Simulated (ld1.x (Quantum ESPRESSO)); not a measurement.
# No (Z = 102): PAW pseudisation with LDA (PZ), scalar-relativistic reference atom.

The input file (ld1.x (Quantum ESPRESSO) 7.5):

```
&input
   title='No', zed=102., rel=1, dft='PZ', iswitch=3,
   config='[Rn] 5f14 6d0 7s0 7p0',
   nld=4, rlderiv=4.35, eminld=-4.0, emaxld=5.0, deld=0.02
 /
 &inputp
   pseudotype=3, lpaw=.true., tm=.true., lloc=-2, rcloc=2.70,
   nlcc=.false.,
   which_augfun='PSQ', rmatch_augfun_nc=.true.,
   file_pseudopw='No.UPF', file_wfcaegen='ae.wfc', file_wfcncgen='nc.wfc', file_beta='beta', file_chi='chi', file_wfcusgen='us.wfc'
 /
8
7S  1  0   0.00   0.00  2.80  3.00  0.0
7S  1  0   0.00  -0.20  2.80  3.00  0.0
7P  2  1   0.00   0.00  3.70  4.00  0.0
7P  2  1   0.00   1.25  3.70  4.00  0.0
6D  3  2   0.00   0.00  1.85  2.15  0.0
6D  3  2   0.00  -0.55  1.85  2.15  0.0
5F  4  3  14.00   0.00  1.25  1.70  0.0
5F  4  3   0.00   0.65  1.25  1.70  0.0
 &test
   configts(1)='5f14 6d0 7s0 7p0'
 /
```

Command:

```bash
ld1.x < No.in > No.out
```

Resulting log (shortened: banner, matrices, multipoles, cross overlaps and the repeated all-electron block are left out):

```
Program LD1 v.7.5
     --------------------------- All-electron run ----------------------------

     No
     scalar relativistic calculation

     atomic number is102.00
     dft =PZ   lsd =0 sic =0 latt =0  beta=0.20 tr2=1.0E-14
     Exchange-correlation= PZ
                           (   1   1   0   0   0   0   0)
     mesh =1299 r(mesh) =  99.48702 a.u. xmin = -7.00 dx = 0.01250
     1 Ry =  13.60569312 eV, c = 137.03599908

     n l     nl                  e(Ry)          e(Ha)          e(eV)
     1 0     1S 1( 2.00)    -11052.7856     -5526.3928   -150380.8085
     2 0     2S 1( 2.00)     -2154.2284     -1077.1142    -29309.7702
     2 1     2P 1( 6.00)     -1709.8601      -854.9301    -23263.8322
     3 0     3S 1( 2.00)      -561.6376      -280.8188     -7641.4692
     3 1     3P 1( 6.00)      -441.3109      -220.6554     -6004.3404
     4 0     4S 1( 2.00)      -151.8418       -75.9209     -2065.9128
     4 1     4P 1( 6.00)      -112.7878       -56.3939     -1534.5558
     3 2     3D 1(10.00)      -354.4277      -177.2138     -4822.2343
     5 0     5S 1( 2.00)       -35.9660       -17.9830      -489.3426
     5 1     5P 1( 6.00)       -23.3371       -11.6686      -317.5177
     4 2     4D 1(10.00)       -79.7001       -39.8500     -1084.3747
     6 0     6S 1( 2.00)        -5.8564        -2.9282       -79.6805
     5 2     5D 1(10.00)       -11.8881        -5.9441      -161.7464
     4 3     4F 1(14.00)       -46.6426       -23.3213      -634.6052
     6 1     6P 1( 6.00)        -3.0223        -1.5111       -41.1200
     5 3     5F 1(14.00)        -1.5583        -0.7791       -21.2017
     6 2     6D 1( 0.00)        -0.9657        -0.4829       -13.1395
     7 0     7S 1( 0.00)        -1.1968        -0.5984       -16.2828
     7 1     7P 1( 0.00)        -0.7333        -0.3667        -9.9774

     final scf error:  2.5E-15 reached in  30 iterations

     Etot =  -73148.250440 Ry,  -36574.125220 Ha, -995232.647969 eV

     Ekin =   91009.655040 Ry,   45504.827520 Ha, 1238249.437703 eV
     Encl = -189759.770718 Ry,  -94879.885359 Ha,-2581813.207479 eV
     Eh   =   26710.966779 Ry,   13355.483389 Ha,  363421.217010 eV
     Exc  =   -1109.101541 Ry,    -554.550770 Ha,  -15090.095204 eV

     normalization and overlap integrals

     s(1S/1S) =  1.000000  <r> =   0.0116  <r2> =    0.0002  r(max) =   0.0066
     s(2S/2S) =  1.000000  <r> =   0.0486  <r2> =    0.0028  r(max) =   0.0408
     s(2P/2P) =  1.000000  <r> =   0.0469  <r2> =    0.0027  r(max) =   0.0360
     s(3S/3S) =  1.000000  <r> =   0.1259  <r2> =    0.0182  r(max) =   0.1165
     s(3P/3P) =  1.000000  <r> =   0.1329  <r2> =    0.0205  r(max) =   0.1225
     s(4S/4S) =  1.000000  <r> =   0.2699  <r2> =    0.0822  r(max) =   0.2592
     s(4P/4P) =  1.000000  <r> =   0.2962  <r2> =    0.0995  r(max) =   0.2830
     s(3D/3D) =  1.000000  <r> =   0.1216  <r2> =    0.0173  r(max) =   0.1003
     s(5S/5S) =  1.000000  <r> =   0.5442  <r2> =    0.3312  r(max) =   0.5221
     s(5P/5P) =  1.000000  <r> =   0.6210  <r2> =    0.4330  r(max) =   0.5916
     s(4D/4D) =  1.000000  <r> =   0.3058  <r2> =    0.1075  r(max) =   0.2830
     s(6S/6S) =  1.000000  <r> =   1.2025  <r2> =    1.6180  r(max) =   1.0915
     s(5D/5D) =  1.000000  <r> =   0.7161  <r2> =    0.5827  r(max) =   0.6538
     s(4F/4F) =  1.000000  <r> =   0.2946  <r2> =    0.1006  r(max) =   0.2405
     s(6P/6P) =  1.000000  <r> =   1.5515  <r2> =    2.7174  r(max) =   1.3499
     s(5F/5F) =  1.000000  <r> =   1.0482  <r2> =    1.3583  r(max) =   0.7886
     s(6D/6D) =  1.000000  <r> =   2.5825  <r2> =    7.7342  r(max) =   2.0648
     s(7S/7S) =  1.000000  <r> =   3.0845  <r2> =   10.6146  r(max) =   2.7525
     s(7P/7P) =  1.000000  <r> =   4.1637  <r2> =   19.4215  r(max) =   3.7156

     ------------------------ End of All-electron run ------------------------

     --------------------- Generating PAW atomic setup --------------------

      Generating local potential from pseudized AE potential:
      Matching radius rcloc =   2.7000
      Enforcing V''(0)=0 (lloc=-2)

      Local pseudo, rcloc= 2.718 Estimated cut-off energy=     4.13 Ry

      Computing core charge for PAW:

       r > 0.74 : true rho core
       r < 0.74 : rho core = a sin(br)/r    a=  68.17  b=   3.37

      Integrated core pseudo-charge :  29.23
      Wfc-us  7S rcutus= 3.004  Estimated cut-off energy=     5.14 Ry
      Wfc-us  7S rcutus= 3.004  Estimated cut-off energy=     7.03 Ry
      Wfc-us  7P rcutus= 3.955  Estimated cut-off energy=     4.87 Ry
      Wfc-us  7P rcutus= 3.955  Estimated cut-off energy=     9.83 Ry
      Wfc-us  6D rcutus= 2.171  Estimated cut-off energy=    23.65 Ry
      Wfc-us  6D rcutus= 2.171  Estimated cut-off energy=    24.47 Ry
      Wfc-us  5F rcutus= 1.691  Estimated cut-off energy=    56.27 Ry
      Wfc-us  5F rcutus= 1.691  Estimated cut-off energy=    94.57 Ry

     Required augmentation: PSQ   radius:    4.000000

     Q pseudized with Bessel functions
     Expected ecutrho=     364.3750 due to l1=  3   l2=  3

     Estimated PAW energy =-1254.244211 Ryd

     ------------------- End of pseudopotential generation -------------------

     Computing logarithmic derivative in   4.34400
     Computing logarithmic derivative in   4.34400
     Computing the partial wave expansion
     R is outside the sphere for l=    0 j= 0.00
     R is outside the sphere for l=    0 j= 0.00
     R is outside the sphere for l=    1 j= 0.00
     R is outside the sphere for l=    1 j= 0.00
     R is outside the sphere for l=    2 j= 0.00
     R is outside the sphere for l=    2 j= 0.00
     R is outside the sphere for l=    3 j= 0.00
     R is outside the sphere for l=    3 j= 0.00

     ---------------------- Testing the pseudopotential ----------------------

     No
     scalar relativistic calculation

     atomic number is102.00   valence charge is 16.00
     dft = SLA  PZ   NOGX NOGC   lsd =0 sic =0 latt =0  beta=0.20 tr2=1.0E-14
     mesh =1299 r(mesh) =  99.48702 xmin = -7.00 dx = 0.01250

     n l     nl             e AE (Ry)        e PS (Ry)    De AE-PS (Ry)
     4 3     5F   1(14.00)       -1.55830       -1.55830        0.00000
     3 2     6D   1( 0.00)       -0.96574       -0.96574        0.00000
     1 0     7S   1( 0.00)       -1.19677       -1.19677        0.00000
     2 1     7P   1( 0.00)       -0.73332       -0.73332        0.00000

     eps = 8.6E-17  iter =  4

     Etot =  -73148.250440 Ry,  -36574.125220 Ha, -995232.647969 eV
     Etotps = -1254.244212 Ry,    -627.122106 Ha,  -17064.861855 eV

     Ekin =     603.751107 Ry,     301.875554 Ha,    8214.452286 eV
     Encl =    -920.318341 Ry,    -460.159170 Ha,  -12521.568920 eV
     Ehrt =     171.424544 Ry,      85.712272 Ha,    2332.349743 eV
     Ecxc =   -1109.101523 Ry,    -554.550762 Ha,  -15090.094964 eV

     ---------------------- End of pseudopotential test ----------------------
```

Generation and configuration tests took about 5.2 s on one core of a shared server CPU.
